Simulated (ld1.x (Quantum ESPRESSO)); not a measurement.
Au (Z = 79): ultrasoft pseudisation with Wu–Cohen, fully relativistic reference atom.

```json
{"Element": "gold (Au)", "Generator": "ld1.x (Quantum ESPRESSO) 7.5", "Type": "ultrasoft", "Functional": "Wu–Cohen", "Relativity": "fully relativistic", "Frozen core": "[Xe] 4f14", "Valence charge": "11", "Reference configuration": "5d10 6s1 6p0", "Partial waves": "6s (bound): rcut 1.80, rcutus 2.45 bohr; 6s channel at 2.6 Ry: rcut 1.80, rcutus 2.45 bohr; 6p (bound, empty): rcut 2.20, rcutus 2.45 bohr; 6p channel at 0.4 Ry: rcut 2.20, rcutus 2.45 bohr; 5d (bound): rcut 1.85, rcutus 2.10 bohr; 5d channel at -0.15 Ry: rcut 1.85, rcutus 2.10 bohr", "Local potential": "all-electron potential smoothed inside 1.65 bohr (lloc = -1)", "Core correction": "none", "Augmentation charge": "PSQ, inside the norm-conserving radii"}
```

Open shells are filled in proportion to 2j + 1 (rel_dist='average').

All-electron outer shells of the reference configuration (Wu–Cohen, scalar-relativistic, ld1.x):

| shell | level (eV) | outermost node (bohr) | outermost maximum (bohr) |
| --- | --- | --- | --- |
| 4f | -81.19 | – | 0.37 |
| 5p | -59.81 | 0.52 | 0.96 |
| 5d | -6.90 | 0.56 | 1.21 |
| 6s | -5.80 | 1.11 | 2.32 |
| 6p | -0.69 | 1.32 | 3.55 |

Is a potential produced?

No. ld1.x (Quantum ESPRESSO) 7.5 stopped with "find_q: problem finding q": no Bessel wave vectors were found that match the logarithmic derivative at the chosen radius.

Time and hardware: the run behind this lasted 0.32 s of wall time on one thread (processor not recorded).
